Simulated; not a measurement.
Reactions of C₂H₁₀AlBSi, SMILES `C[SiH2][B](C)[AlH2]`.

Program: an electronic-structure code. Geometries: PBE0-D4/def2-TZVP. ΔE: electronic, gas phase. CBS: MP2 limit from def2 TZ/QZ plus the TZ coupled-cluster correction, frozen cores. This one scheme is used for every species, atoms too. Functionals use def2-TZVPP. Open shells (•) are unrestricted, without spin–orbit coupling. Spin–orbit coupling would lower the free atoms: a little for Al, B, C, Si. def2 core potentials past Kr. For I, Se outer-core shells are correlated without core-valence functions, so the limit isn't a true one: a few kJ/mol of doubt a bond, and 10 to 20 or more in all where bonds break to atoms. Scalar relativity is left out up to krypton. One conformer a species, not always the lowest.

| reaction | CCSD(T)/CBS(def2) (kJ/mol) |
| --- | --- |
| `C[SiH2][B](C)[AlH2]` → `C[BH][AlH][SiH2]C` | ? |
| `C[SiH2][B](C)[AlH2]` + `[SiH3][SeH]` → `[AlH2][Se][SiH3]` + `CB[SiH2]C` | -161 |
| `C[SiH2][B](C)[AlH2]` + `N=CS` → `[AlH2]/[N]=C\S` + `CB[SiH2]C` | -117 |
| `C[SiH2][B](C)[AlH2]` + NH₃ → `C[SiH2][B](N)[AlH2]` + CH₄ | -142 |
| `C[SiH2][B](C)[AlH2]` → Al• + B• + 2 C• + 10 H• + Si• | ? |
| `C[SiH2][B](C)[AlH2]` + H₂Se → `[AlH2][SeH]` + `CB[SiH2]C` | -156 |
| `C[SiH2][B](C)[AlH2]` + `CCI` → `CB[SiH2]C` + `[AlH2][CH2]CI` | -16 |

**Question.** Fill in the missing values. (Best estimate.)

**Answer.** The program gave: `C[SiH2][B](C)[AlH2]` → `C[BH][AlH][SiH2]C`: -15.5 kJ/mol; `C[SiH2][B](C)[AlH2]` → Al• + B• + 2 C• + 10 H• + Si•: +4988.5 kJ/mol.

Largest T1 diagnostic: 0.018, for Al•.

Wall-clock times of runs on species here (3 to 15 atoms): PBE0-D4/def2-TZVPP single point (14 runs), 0.25 to 5.5 s each; PBE0-D4/def2-TZVP relaxation (14 runs), 0.85 s to 2.1 min each; PBE0-D4/def2-TZVP vibrational analysis (8 runs), 1.7 s to 2.5 min each; CCSD(T)/def2-TZVPP single point (14 runs), 0.55 s to 22 min each. They ran on 2 to 4 threads of various AMD EPYC and Arm Neoverse processors (where recorded). Some hosts were shared with other jobs. The program was a development build.
